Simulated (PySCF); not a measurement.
The aim was a calculation of HTe, charge +1, singlet, at a GFN2-xTB geometry (a state made from the parent by changing its charge) (core potentials on Te) with HF/def2-SVP run with PySCF.

Input for PySCF:
```python
from pyscf import gto, scf

mol = gto.Mole()
mol.atom = '''
    Te   -0.000000   -0.000000   -0.031709
    H     0.000000    0.000000    1.648883
'''
mol.basis = 'def2-svp'
mol.charge = 1
mol.spin = 0
mol.verbose = 4
mol.build()

mf = scf.RHF(mol)
mf.kernel()
mf.analyze()
```

It wrote (shortened):

```
PySCF version 2.14.0

[INPUT] verbose = 4
[INPUT] num. atoms = 2
[INPUT] num. electrons = 52
[INPUT] charge = 1
[INPUT] spin (= nelec alpha-beta = 2S) = 0
[INPUT] symmetry False subgroup None
[INPUT] Mole.unit = angstrom
[INPUT] Symbol           X                Y                Z      unit          X                Y                Z       unit  Magmom
[...]
nuclear repulsion = 16.3735249054143
number of shells = 13
number of NR pGTOs = 68
number of NR cGTOs = 31
basis = def2-svp
ecp = {}

WARN: ECP not specified. The basis set def2-svp include an ECP. Recommended ECP: def2-SVP.

******** <class 'pyscf.scf.hf.RHF'> ********
method = RHF
initial guess = minao
damping factor = 0
level_shift factor = 0
DIIS = <class 'pyscf.scf.diis.CDIIS'>
diis_start_cycle = 1
diis_space = 8
diis_damp = 0
SCF conv_tol = 1e-09
SCF conv_tol_grad = None
SCF max_cycles = 50
direct_scf = True
direct_scf_tol = 1e-13
Set gradient conv threshold to 3.16228e-05
Initial guess from minao.
init E= -1616.0796057624
[...]
cycle= 1 E= -1869.52437206659  delta_E= -253  |g|= 1.26  |ddm|= 32.1
[...]
cycle= 2 E= -1870.02700316679  delta_E= -0.503  |g|= 0.222  |ddm|= 4.73
[...]
cycle= 3 E= -1870.0436580755  delta_E= -0.0167  |g|= 0.0387  |ddm|= 1.11
[...]
cycle= 4 E= -1870.04417210928  delta_E= -0.000514  |g|= 0.00408  |ddm|= 0.117
[...]
cycle= 5 E= -1870.04417904595  delta_E= -6.94e-06  |g|= 0.000333  |ddm|= 0.0227
[...]
cycle= 6 E= -1870.0441791156  delta_E= -6.96e-08  |g|= 2.63e-05  |ddm|= 0.00296
[...]
cycle= 7 E= -1870.04417911581  delta_E= -2.11e-10  |g|= 1.22e-06  |ddm|= 0.000107
[...]
Extra cycle  E= -1870.04417911581  delta_E= 1.36e-12  |g|= 2.45e-07  |ddm|= 6.65e-06
converged SCF energy = -1870.04417911581
**** SCF Summaries ****
Total Energy =                       -1870.044179115805946
Nuclear Repulsion Energy =              16.373524905414282
One-electron Energy =                -2623.240552642078001
Two-electron Energy =                  736.822848620857712
Two-electron Coulomb Energy =          778.112645869976632
DFT Exchange-Correlation Energy =      -41.289797249118919
HOMO-LUMO gap [eV] =                     8.546849560665471
**** MO energy ****
[...]
WARN: Weak orthogonality for localized orbitals 6.901043308831165e-09

 ** Mulliken pop on meta-lowdin orthogonal AOs  **
 ** Mulliken pop  **
[...]
 ** Mulliken atomic charges  **
charge of    0Te =      1.92939
charge of    1H =     -0.92939

WARN: System has nonzero charge 1; the dipole moment is origin-dependent.
Location of origin: [0. 0. 0.]

Dipole moment(X, Y, Z, Debye):  0.00000,  0.00000,  0.94871
```

Diagnose this run.

The core potential that belongs to the basis was left out. The run ends without an error, but with the wrong result: -1870.04418 Eh against -267.20058 Eh for the correct input (-1602.84 Eh). Signs: nuclear repulsion 16.37 Eh in place of 7.56 Eh; electrons (alpha, beta) 26, 26 in place of 12, 12. Mend: add ecp for Te.
```diff
 mol.basis = 'def2-svp'
+mol.ecp = {'Te': 'def2-svp'}
 mol.charge = 1
```
